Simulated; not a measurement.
The numbers below are computed, except where a source is named.
The americium ion Am+, 94 electrons, occupied as [Rn] 5f7 7s1.

Code: a radial shooting solver on a logarithmic mesh with Libxc functionals. Model: scalar-relativistic Kohn-Sham, r2SCAN, spin-polarised, spherical densities, finite nucleus; open shells are filled with parallel spins first (spin-orbit coupling, left out, can overturn this in heavy ions); meta-GGA in the generalised Kohn-Sham scheme; Fermi nuclear charge, rms radius 5.9048 fm.

Energy parts (hartree):
| part | energy |
|---|---|
| total | -30369.7618 |
| kinetic | 36164.2036 |
| electron-nucleus | -77272.3457 |
| Hartree | 11239.1428 |
| exchange-correlation | -500.7624 |

Orbitals (lengths in bohr, moments of r in powers of bohr; r(max) is where P^2 peaks):
\begin{tabular}{lrrrr}
orbital & occ. & eigenvalue (hartree) & <r^2> & r(max) \\ \hline
1s up & 1 & -4613.635 & 0.0002390 & 0.007661 \\
1s down & 1 & -4613.635 & 0.0002390 & 0.007661 \\
2s up & 1 & -874.9161 & 0.003553 & 0.04594 \\
2s down & 1 & -874.9165 & 0.003553 & 0.04594 \\
2p up & 3 & -718.8472 & 0.003232 & 0.03961 \\
2p down & 3 & -718.8471 & 0.003232 & 0.03961 \\
3s up & 1 & -223.8929 & 0.02273 & 0.1302 \\
3s down & 1 & -223.8546 & 0.02273 & 0.1302 \\
3p up & 3 & -180.7549 & 0.02469 & 0.1338 \\
3p down & 3 & -180.7147 & 0.02469 & 0.1338 \\
3d up & 5 & -144.9679 & 0.02065 & 0.1097 \\
3d down & 5 & -144.9375 & 0.02064 & 0.1096 \\
4s up & 1 & -58.55226 & 0.1042 & 0.2896 \\
4s down & 1 & -58.53395 & 0.1042 & 0.2896 \\
4p up & 3 & -44.42769 & 0.1224 & 0.3107 \\
4p down & 3 & -44.41586 & 0.1224 & 0.3108 \\
4d up & 5 & -30.75213 & 0.1332 & 0.3136 \\
4d down & 5 & -30.73745 & 0.1332 & 0.3137 \\
4f up & 7 & -16.52306 & 0.1302 & 0.2713 \\
4f down & 7 & -16.49134 & 0.1300 & 0.2715 \\
5s up & 1 & -13.37196 & 0.4428 & 0.5989 \\
5s down & 1 & -13.26298 & 0.4390 & 0.5971 \\
5p up & 3 & -8.97698 & 0.5645 & 0.6662 \\
5p down & 3 & -8.82254 & 0.5589 & 0.6636 \\
5d up & 5 & -4.44992 & 0.7766 & 0.7483 \\
5d down & 5 & -4.25583 & 0.7705 & 0.7447 \\
5f up & 7 & -0.37421 & 2.160 & 0.9560 \\
5f down & 0 & -0.18244 & 2.696 & 0.9559 \\
6s up & 1 & -2.19075 & 2.147 & 1.268 \\
6s down & 1 & -2.02236 & 2.238 & 1.278 \\
6p up & 3 & -1.13593 & 3.365 & 1.523 \\
6p down & 3 & -1.01799 & 3.515 & 1.545 \\
7s up & 1 & -0.35026 & 15.27 & 3.271 \\
\end{tabular}

The highest occupied level is 7s up at -9.531 eV. Summed over all electrons, <r^2> = 71.93 bohr^2, which gives a Langevin (diamagnetic) susceptibility term of -57 x 10^-6 cm^3/mol.

The calculation behind this took 0.29 s on one thread (processor not recorded).
